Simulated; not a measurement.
The same substitution along the group C, Si, Ge.

Calculated with an electronic-structure code (gas phase, PBE0-D4/def2-TZVP geometries, no zero-point term in ΔE). CBS: MP2 limit from def2 TZ/QZ plus the TZ coupled-cluster correction, frozen cores. This one scheme is used for every species. DFT in def2-TZVPP. B3LYP here is the variant with VWN-RPA as its local correlation; programs differ in this. Elements past krypton have def2 core potentials. For Ge, I outer-core shells are correlated without core-valence functions, which leaves a few kJ/mol of doubt a bond. Scalar relativity is left out up to krypton.

```json
{"reaction": "`FC(Cl)(Cl)I` + HCl → `FC(Cl)(Cl)Cl` + HI", "CCSD(T)/CBS(def2) (kJ/mol)": "?"}
{"reaction": "`F[Si](Cl)(Cl)I` + HCl → `F[Si](Cl)(Cl)Cl` + HI", "CCSD(T)/CBS(def2) (kJ/mol)": "-16"}
{"reaction": "`[F][Ge]([Cl])([Cl])[I]` + HCl → `[F][Ge]([Cl])([Cl])[Cl]` + HI", "CCSD(T)/CBS(def2) (kJ/mol)": "14"}
```

(1) Fill in the missing values. (An estimate is asked.)

Largest T1 diagnostic: 0.011, for `FC(Cl)(Cl)Cl`.

## Answers

(1) Computed: `FC(Cl)(Cl)I` + HCl → `FC(Cl)(Cl)Cl` + HI: +11.9 kJ/mol.

Wall-clock times of runs on species here: PBE0-D4/def2-TZVP vibrational analysis (8 runs), 1.5 to 90 s each. They ran on 2 to 4 threads of various AMD EPYC, Arm Neoverse and Intel Xeon processors (where recorded), plus one NVIDIA H100 GPU for one of the runs. Some shared hosts and GPUs; development build.
